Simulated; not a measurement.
All-electron atom: the lawrencium ion Lr73+ in [Ar] 3d10 4s2.

All-electron calculation, scalar-relativistic Kohn-Sham, LDA (Slater exchange, VWN5 correlation), spin-polarised, spherical densities, finite nucleus; Fermi nuclear charge, rms radius 5.95 fm (estimated from 0.836 A^(1/3) + 0.57 fm). Program: a radial shooting solver on a logarithmic mesh with Libxc functionals.

Energy parts (Ry):
total: -64691.8216
kinetic: 82625.2159
electron-nucleus: -155575.6679
Hartree: 8980.5210
exchange-correlation: -721.8906

Orbitals (lengths in bohr, moments of r in powers of bohr; r(90%) holds 90 % of the orbital's charge):
orbital  occ.  eigenvalue (Ry)  r(90%)
1s          2        -11668.25  0.0215
2s          2        -2578.789  0.0752
2p          6        -2120.537  0.0758
3s          2        -927.2616   0.179
3p          6        -801.0806   0.191
3d         10        -714.8172   0.179
4s          2        -461.6132   0.340

The highest occupied level is 4s at -6280.6 eV. For comparison, the ionisation energy in NIST's Atomic Spectra Database is 6290 eV (theoretical). In exact Kohn-Sham theory the highest level is minus the ionisation energy, but local and semilocal functionals leave it too shallow, through self-interaction and a potential that decays too fast; potentials with the right tail come closer. Summed over all electrons, <r^2> = 0.4568 bohr^2, which gives a Langevin (diamagnetic) susceptibility term of -0.362 x 10^-6 cm^3/mol. The density falls to 0.001 e/bohr^3 at r = 0.61 bohr. The electron density at the nucleus is 1.776e+07 e/bohr^3 (large components only).

Beside tabulated values, note that scalar-relativistic runs lack spin-orbit coupling.

Time and hardware: the run behind this needed 0.2 s of wall time on one thread (processor not recorded).
